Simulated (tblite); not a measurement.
C8H13B.
Atom-mapped SMILES: `[CH:1]#[C:2][C@H:3]1[CH2:4][BH:5][CH2:6][C:7]1([CH3:8])[CH3:9]` (hydrogens: H10 on C1; H11 on C3; H12, H13 on C4; H14 on B5; H15, H16 on C6; H17, H18, H19 on C8; H20, H21, H22 on C9)

Computed with GFN2-xTB (tblite), gas phase: L-BFGS steps from a force-field or distance-geometry start until the largest atomic force falls under 0.01 eV/Å.

Step 16: E = -678.1744 eV
```
atom  x, y, z in Å  |  force x, y, z in eV/Å
C1      1.1332    0.7020   -2.8455    0.019   0.027  -0.154
C2      1.0521    0.4257   -1.6849    0.021  -0.052   0.094
C3      0.9773    0.1415   -0.2706    0.011  -0.025   0.042
C4      1.1408    1.4169    0.5830   -0.038   0.071   0.026
B5      0.2387    1.1921    1.8505    0.024  -0.013   0.029
C6     -0.4581   -0.2044    1.6721    0.020   0.037   0.043
C7     -0.3565   -0.5156    0.1665   -0.054  -0.014   0.024
C8     -1.5460    0.1420   -0.5315   -0.011   0.001  -0.023
C9     -0.3498   -2.0108   -0.1317   -0.002  -0.037  -0.024
H10     1.2081    0.9332   -3.8655   -0.015  -0.001  -0.022
H11     1.7875   -0.5499   -0.0201    0.064  -0.070   0.008
H12     0.8015    2.2823    0.0098   -0.036   0.075   0.005
H13     2.1927    1.6127    0.7974    0.007   0.016  -0.001
H14     0.1157    1.9346    2.7425    0.016  -0.007   0.029
H15     0.1167   -0.9436    2.2411    0.005  -0.013  -0.025
H16    -1.4884   -0.2965    2.0172    0.024   0.003   0.050
H17    -1.5420    1.2151   -0.3516   -0.026  -0.013  -0.021
H18    -2.4753   -0.2697   -0.1408   -0.012   0.022  -0.042
H19    -1.5138   -0.0331   -1.6041    0.006   0.014  -0.020
H20    -0.2630   -2.1723   -1.2039   -0.005  -0.039  -0.035
H21     0.4889   -2.5067    0.3553   -0.012   0.014   0.020
H22    -1.2708   -2.4761    0.2142   -0.004   0.006  -0.003
```

Step 17: E = -678.1757 eV
```
atom  x, y, z in Å  |  force x, y, z in eV/Å
C1      1.1334    0.7019   -2.8469    0.011   0.000  -0.041
C2      1.0532    0.4243   -1.6855    0.031  -0.034   0.022
C3      0.9782    0.1406   -0.2704   -0.002  -0.013   0.042
C4      1.1395    1.4188    0.5831   -0.030   0.034  -0.001
B5      0.2380    1.1924    1.8504    0.035  -0.012   0.027
C6     -0.4574   -0.2044    1.6723    0.004   0.028   0.025
C7     -0.3582   -0.5169    0.1657   -0.014   0.010   0.038
C8     -1.5477    0.1428   -0.5334    0.026  -0.018  -0.004
C9     -0.3502   -2.0133   -0.1324   -0.006   0.017  -0.011
H10     1.2072    0.9334   -3.8668   -0.014  -0.001  -0.023
H11     1.7899   -0.5505   -0.0171    0.021  -0.039  -0.007
H12     0.7989    2.2839    0.0091   -0.017   0.053   0.015
H13     2.1918    1.6131    0.8001   -0.016   0.024  -0.016
H14     0.1199    1.9321    2.7451    0.009  -0.003   0.032
H15     0.1196   -0.9412    2.2430   -0.003  -0.014  -0.041
H16    -1.4870   -0.2965    2.0197    0.021  -0.004   0.046
H17    -1.5430    1.2162   -0.3528   -0.025  -0.032  -0.023
H18    -2.4777   -0.2690   -0.1436   -0.003   0.026  -0.047
H19    -1.5131   -0.0322   -1.6062    0.000   0.016  -0.008
H20    -0.2630   -2.1726   -1.2054   -0.005  -0.051  -0.011
H21     0.4892   -2.5068    0.3569   -0.032   0.014   0.000
H22    -1.2721   -2.4766    0.2145    0.009  -0.003  -0.014
```

Step 18: E = -678.1765 eV
```
atom  x, y, z in Å  |  force x, y, z in eV/Å
C1      1.1338    0.7017   -2.8479    0.004  -0.022   0.048
C2      1.0544    0.4230   -1.6858    0.034  -0.016  -0.035
C3      0.9788    0.1398   -0.2695   -0.004   0.002   0.020
C4      1.1383    1.4205    0.5832   -0.014   0.002  -0.019
B5      0.2385    1.1922    1.8512    0.031   0.000   0.026
C6     -0.4570   -0.2039    1.6731   -0.003   0.010   0.007
C7     -0.3593   -0.5174    0.1659    0.018   0.021   0.026
C8     -1.5484    0.1430   -0.5346    0.036  -0.022   0.004
C9     -0.3506   -2.0145   -0.1331   -0.009   0.043  -0.001
H10     1.2065    0.9335   -3.8681   -0.013  -0.004  -0.012
H11     1.7917   -0.5518   -0.0157   -0.014  -0.007  -0.011
H12     0.7971    2.2861    0.0089   -0.005   0.029   0.023
H13     2.1911    1.6138    0.8012   -0.030   0.031  -0.024
H14     0.1222    1.9308    2.7471    0.008  -0.003   0.033
H15     0.1211   -0.9402    2.2431   -0.004  -0.017  -0.041
H16    -1.4859   -0.2965    2.0220    0.016  -0.004   0.045
H17    -1.5440    1.2163   -0.3539   -0.020  -0.030  -0.021
H18    -2.4791   -0.2681   -0.1460   -0.002   0.021  -0.045
H19    -1.5127   -0.0314   -1.6075    0.002   0.014  -0.003
H20    -0.2632   -2.1738   -1.2065   -0.004  -0.048   0.008
H21     0.4888   -2.5066    0.3578   -0.036   0.011  -0.009
H22    -1.2726   -2.4769    0.2144    0.010  -0.009  -0.019
```

Question: Estimate the geometry and energy of step 19. (The exact step hangs on the optimiser's Hessian estimate; all steps are aligned on step 18, rigid shifts and turns removed.)

Answer: E = -678.1773 eV, largest force 0.108 eV/Å
```
atom  x, y, z in Å  |  force x, y, z in eV/Å
C1      1.1342    0.7012   -2.8487    0.000  -0.036   0.102
C2      1.0563    0.4212   -1.6861    0.028  -0.002  -0.066
C3      0.9793    0.1391   -0.2684   -0.001   0.017  -0.010
C4      1.1367    1.4223    0.5829    0.001  -0.022  -0.025
B5      0.2394    1.1923    1.8523    0.024   0.009   0.023
C6     -0.4567   -0.2032    1.6740   -0.005  -0.008  -0.008
C7     -0.3602   -0.5176    0.1665    0.037   0.026   0.001
C8     -1.5483    0.1427   -0.5357    0.028  -0.014   0.003
C9     -0.3512   -2.0148   -0.1338   -0.011   0.047   0.008
H10     1.2055    0.9335   -3.8694   -0.012  -0.009   0.008
H11     1.7931   -0.5531   -0.0145   -0.043   0.022  -0.008
H12     0.7954    2.2886    0.0091    0.000   0.005   0.025
H13     2.1896    1.6152    0.8018   -0.034   0.035  -0.029
H14     0.1250    1.9293    2.7500    0.009  -0.005   0.029
H15     0.1226   -0.9395    2.2424    0.001  -0.021  -0.035
H16    -1.4845   -0.2968    2.0252    0.008  -0.002   0.041
H17    -1.5454    1.2157   -0.3554   -0.011  -0.015  -0.015
H18    -2.4804   -0.2668   -0.1493   -0.002   0.008  -0.037
H19    -1.5121   -0.0304   -1.6088    0.010   0.006  -0.001
H20    -0.2634   -2.1759   -1.2074   -0.004  -0.035   0.024
H21     0.4877   -2.5062    0.3585   -0.029   0.005  -0.011
H22    -1.2730   -2.4774    0.2138    0.004  -0.010  -0.019
```

The energy changes by -0.0008 eV. The first-order estimate −F·Δx gives -0.0011 eV and the mean of the old and new forces, exact on a quadratic surface, -0.0008 eV. The step makes an angle of 55° with the force vector and moves no atom by more than 0.004 Å.

What follows is the cost of the whole relaxation. The run took 0.85 s on an Arm Neoverse N1 with one thread, shared host.
